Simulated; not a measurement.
Series Cu(acac)L: r2SCAN-D4/def2-TZVP single points on relaxed structures, gas phase. Binding counts from free atoms in the multiplicity of their measured ground term, without zero-point energy. Names give formal oxidation states. A dash marks a value that wasn't run or was left out as unsound. The structures are stationary points that may keep the symmetry of their start. Remarks come from the PBE and PBE0 runs and from stability tests at other levels; not every state was tested. HOMO above LUMO (over both spins in singlets and doublets, within one spin in higher multiplets; at PBE or PBE0), or a gap under 0.15 eV within one spin, warns that the state may not be the lowest or that an electron is smeared out.

| species | atoms | state | geometry | HOMO (eV) | LUMO (eV) | gap (eV) | vertical triplet (eV) | binding per atom (eV) | point group (within 0.1 Å) | remarks |
| --- | --- | --- | --- | --- | --- | --- | --- | --- | --- | --- |
| Cu(acac)(CNMe) (C7H10CuNO2) | 21 | singlet | r2SCAN-D4/def2-SVP | -4.63 | -1.34 | 3.28 | 3.13 | 4.48 | – | gap within one spin near zero at PBE or PBE0 (triplet) |
| Cu(acac)(SMe2) (C7H13CuO2S) | 24 | singlet | PBE-D4/def2-SVP | -4.29 | -1.39 | 2.89 | 2.94 | 4.22 | – | gap within one spin near zero at PBE or PBE0 (triplet) |

Problem. Estimate the rows for Cu(acac)(C2Me2) (C9H13CuO2) (singlet, PBE-D4/def2-SVP geometry).

Solution. 
```tsv
species	atoms	state	geometry	HOMO (eV)	LUMO (eV)	gap (eV)	vertical triplet (eV)	binding per atom (eV)	point group (within 0.1 Å)
Cu(acac)(C2Me2) (C9H13CuO2)	25	singlet	PBE-D4/def2-SVP	-5.08	-1.48	3.60	–	4.47	C2
```

The gap (eV) runs from 2.89 (Cu(acac)(SMe2)) to 3.60 (Cu(acac)(C2Me2)).

Run times: 11 of the runs behind this (inputs of 21 to 25 atoms) needed 4.1 to 61 s of wall time each (median 12 s), on 2 to 4 threads of various AMD EPYC and Intel Xeon processors, plus one NVIDIA H100 GPU for 4 of the runs. The hosts and some GPUs were shared with other jobs. The program was a development build.
